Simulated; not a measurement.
Results of a calculation; reference values are marked as such.
Sc VI, 16 electrons, occupied as [Ne] 3s2 3p4 (the NIST ground configuration). Level of theory: scalar-relativistic Kohn-Sham, r2SCAN, spin-polarised, spherical densities, finite nucleus; open shells are filled with parallel spins first; meta-GGA in the generalised Kohn-Sham scheme; Fermi nuclear charge, rms radius 3.5459 fm (a radial shooting solver on a logarithmic mesh with Libxc functionals).

Normalised radial functions P(r) = r R(r), r in bohr:

```
   r/bohr * 2s down, o 3s up, + 3p up (the largest magnitude, 1.79, reaches the edge; | marks zero, & curves that meet)
 0.003362                             +o *
  0.00424                             +o *
 0.005348                             + o *
 0.006744                             + o  *
 0.008505                             + o   *
  0.01073                             +  o   *
  0.01353                             +  o     *
  0.01706                             +   o     *
  0.02151                             |+  o      *
  0.02713                             |+   o      *
  0.03421                             |+   o       *
  0.04315                             | +  o       *
  0.05441                             |  +o      *
  0.06862                             |  o+   *
  0.08654                             |o  *+
   0.1091                          *o |      +
   0.1376                  *     o    |       +
   0.1736           *          o      |       +
   0.2189     *              o        |       +
   0.2761  *                  o       |     +
   0.3454    *                   o    |  +
   0.4356         *                +  |o
   0.5493                *    +       |       o
   0.6927                +     *      |             o
   0.8736             +            *  |                o
    1.102              +             *|              o
    1.389                  +          *          o
    1.752                      +      *     o
     2.21                          +  * o
    2.787                            +*o
    3.514                             &
```

2s down: eigenvalue -562.05 eV, 1 radial node at r = 0.0990 bohr, <r> = 0.342 bohr, 90 % of the charge inside 0.531 bohr. 3s up: eigenvalue -129.58 eV, 2 radial nodes at r = 0.0960, 0.422 bohr, <r> = 1.01 bohr, 90 % of the charge inside 1.48 bohr. 3p up: eigenvalue -105.76 eV, 1 radial node at r = 0.390 bohr, <r> = 1.05 bohr, 90 % of the charge inside 1.58 bohr.

Time and hardware: the calculation behind this took 0.11 s of wall time on one thread (processor not recorded).
